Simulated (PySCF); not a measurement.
19F chemical shifts

- coordinates at the GFN2-xTB level
- shielding tensors at PBE0/pcSseg-1 (GIAO)
- program: PySCF 2.14.0 with density-fitted response routines
- isolated molecule, non-relativistic, single conformer, rapidly exchanging positions averaged

Shieldings were converted by a linear fit to measured shifts: 19F: δ = 146.13 − 0.903σ +14.6 on sp3 carbon (rms 6.0 ppm, 223 shifts, 7.0 ppm with the 5 outliers that the fit left out vs CFCl3, solution or neat liquid). A few per cent of atoms miss by over 2 rms, more outside the fitted compound classes.

**Question.** Give the 19F shifts of `C=CC[SiH2]CC(F)=C(F)F`, `N#C[C@H]([SiH3])[SiH2]/C=C\CF`, `FC(F)=C(F)C[SiH2]C1CC1`, `FC(F)(F)p1[pH]p1[SiH3]`, `C[SiH2]C[C@H](CF)[SiH2]Cl`, `[H]/N=C\[C@@H]1[SiH2]C=C[SiH2][C@@H]1F`.

**Answer.** 
| compound | environment | δ (ppm) |
| --- | --- | --- |
| [CH2:1]=[CH:2][CH2:3][SiH2:4][CH2:5][C:6]([F:7])=[C:8]([F:9])[F:10] | F10: vinylic fluorine | -107.1 |
| [CH2:1]=[CH:2][CH2:3][SiH2:4][CH2:5][C:6]([F:7])=[C:8]([F:9])[F:10] | F9: vinylic fluorine | -122.9 |
| [CH2:1]=[CH:2][CH2:3][SiH2:4][CH2:5][C:6]([F:7])=[C:8]([F:9])[F:10] | F7: vinylic fluorine | -174.5 |
| N#C[C@H]([SiH3])[SiH2]/C=C\CF | fluorine on an sp3 carbon | -225.2 |
| [F:1][C:2]([F:3])=[C:4]([F:5])[CH2:6][SiH2:7][CH:8]1[CH2:9][CH2:10]1 | F1: vinylic fluorine | -106.0 |
| [F:1][C:2]([F:3])=[C:4]([F:5])[CH2:6][SiH2:7][CH:8]1[CH2:9][CH2:10]1 | F3: vinylic fluorine | -124.6 |
| [F:1][C:2]([F:3])=[C:4]([F:5])[CH2:6][SiH2:7][CH:8]1[CH2:9][CH2:10]1 | F5: vinylic fluorine | -174.3 |
| FC(F)(F)p1[pH]p1[SiH3] | fluorine of a CF3 group (×3) | -53.0 |
| C[SiH2]C[C@H](CF)[SiH2]Cl | fluorine on an sp3 carbon | -220.9 |
| [H]/N=C\[C@@H]1[SiH2]C=C[SiH2][C@@H]1F | fluorine on an sp3 carbon | -218.2 |

**Question.** Order these by 19F shift, lowest first.
A. C=N[C@@H]1[SiH2]C=C[SiH2][C@@H]1F
B. FC(F)(F)p1[pH]p1[SiH3]
C. FCC1=C[Si@@H](N[SiH3])C=C1
D. C#CC1=COCC[C@H]1F

**Answer.** C (-225.2 ppm, fluorine on an sp3 carbon), A (-201.6 ppm, fluorine on an sp3 carbon), D (-159.5 ppm, fluorine on an sp3 carbon), B (-53.0 ppm, fluorine of a CF3 group).

Timing: 10 timed runs behind this (PBE0/pcSseg-1 NMR shielding; inputs of 12 to 20 atoms) needed 32 s to 1.7 min of wall time each (median 67 s), on one thread of various Arm Neoverse and Intel Xeon processors. The hosts were shared with other jobs, which can slow a run.
